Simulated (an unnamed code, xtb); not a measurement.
# Ranking isomers of C2H2F2Te

9 gas-phase structures of C2H2F2Te, found in a search over its isomers (lower ones may exist). Each was relaxed with GFN2-xTB; where two conformers were screened, the lower at r2SCAN-D4/def2-SVP is listed:

A. `FC(F)=C[TeH]`, a singlet
B. `C=C(F)[Te]F`, a singlet
C. `F/C=C/[Te]F`, a singlet
D. `F/C=C(/F)[TeH]`, a singlet
E. `F/C=C\[Te]F`, a singlet
F. `F/C=C(\F)[TeH]`, a singlet
G. `FC1(F)C[Te]1`, a singlet
H. `F[C@H]1[Te][C@@H]1F`, a singlet
I. `F[C@@H]1[Te][C@@H]1F`, a singlet

Q: Make a reasoned guess at their ranking by r2SCAN-D4/def2-SVP single-point energy.

A: Calculated order at r2SCAN-D4/def2-SVP: G (0.000), A (0.211), H (0.350), I (0.430), E (0.475), C (0.535), B (0.562), D (0.684), F (0.799) eV. Less than 1 kcal/mol parts C and B, so the order within that pair means little.

Energies above the lowest of each column, in eV; the last columns are at BLYP-D3(BJ)/def2-SVP geometries and were run for some of them only (a dash: not run or not comparable):

```tsv
structure	GFN2-xTB	HF/STO-3G	r2SCAN-D4/def2-SVP	BLYP-D3(BJ)/def2-SVP	CCSD(T)/def2-SVP + ΔMP2/def2-TZVPP
G	0.437	0.000	0.000	0.000	0.000
A	0.524	0.170	0.211	0.102	0.217
H	0.591	0.354	0.350	0.288	0.272
I	0.732	0.409	0.430	0.371	–
E	0.000	1.348	0.475	0.219	0.185
C	0.091	1.274	0.535	–	–
B	0.095	1.355	0.562	–	–
D	0.631	0.607	0.684	–	–
F	0.821	0.621	0.799	–	–
```

CCSD(T)/def2-SVP + ΔMP2/def2-TZVPP puts G lowest of those it was run on; GFN2-xTB picks E. CCSD(T)/def2-SVP + ΔMP2/def2-TZVPP orders those it was run on as G (0.000), E (0.185), A (0.217), H (0.272) eV. Less than 1 kcal/mol parts E and A, so the order within that pair means little. Flexible structures stand in one conformer each, not always the lowest. Frequencies (BLYP-D3(BJ)/def2-SVP) were run for A, E, G, H alone. The ΔMP2 step shifts differences by up to 0.255 eV, which makes them less sure. Atoms past krypton carry core potentials in the def2 sets, without spin–orbit terms. ΔMP2 is the change of the MP2 energy from the smaller to the larger basis.

Over these structures GFN2-xTB departs from r2SCAN-D4/def2-SVP by 0.307 eV on average once a common shift is removed. The r2SCAN-D4/def2-SVP energy: about 6.7 s on a shared host (unnamed code).

Hardware for the timed runs behind this: one thread of AMD EPYC (Zen 3). The machines were shared, and the unnamed code was a development build.
